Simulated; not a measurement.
`C[Si]1([SiH3])CC1` and `C[Si]1([AlH2])CC1` differ in one atom or group.

PBE0-D4/def2-TZVP geometries, multiplicity 1.

| property | `C[Si]1([SiH3])CC1` |
| --- | --- |
| HOMO–LUMO gap (ωB97M-V/def2-TZVPP) / eV | 10.64 |
| size of the dipole moment (B3LYP/def2-TZVPP) / D | 0.95 |
| HOMO–LUMO gap (PBE0/def2-TZVPP) / eV | 6.77 |
| LUMO energy (B3LYP/def2-TZVPP) / eV | -0.05 |
| zero-point energy (PBE0-D4/def2-TZVP) / kJ/mol | 303.7 |
| HOMO energy (B3LYP/def2-TZVPP) / eV | -6.44 |

Problem. What does the change do to each property? (An estimate is asked.)

Solution. The program gave:
```tsv
property	`C[Si]1([AlH2])CC1`	shift
HOMO–LUMO gap (ωB97M-V/def2-TZVPP) / eV	8.23	-2.41
size of the dipole moment (B3LYP/def2-TZVPP) / D	0.97	0.02
HOMO–LUMO gap (PBE0/def2-TZVPP) / eV	4.58	-2.19
LUMO energy (B3LYP/def2-TZVPP) / eV	-2.09	-2.04
zero-point energy (PBE0-D4/def2-TZVP) / kJ/mol	274.1	-29.6
HOMO energy (B3LYP/def2-TZVPP) / eV	-6.29	0.15
```

With PBE0 the HOMO rises by 0.15 eV and the LUMO falls by 2.04 eV, so the gap narrows by about 2.19 eV. PBE moves the HOMO by 0.05 eV and ωB97M-V by 0.25 eV. The zero-point energy changes by -29.6 kJ/mol with -3 modes. Dipoles are sizes alone; their direction can turn.

Positive LUMOs are unbound, so they and the gaps depend on the basis.

B3LYP here is the variant with VWN-RPA as its local correlation; programs differ in this.

Wall times of runs on species here (14 to 15 atoms): PBE0-D4/def2-TZVPP single point (2 runs), 3.5 to 4.6 s each; B97M-V/def2-TZVPP single point (2 runs), 6 to 8 s each; PBE0-D4/def2-TZVP relaxation (2 runs), 20 to 48 s each; PBE0-D4/def2-TZVP vibrational analysis (2 runs), 2.4 to 3.6 min each. They ran on 4 threads of AMD EPYC 7R13 or Arm Neoverse V1 (where recorded). Some hosts were shared, and the program was a development build.
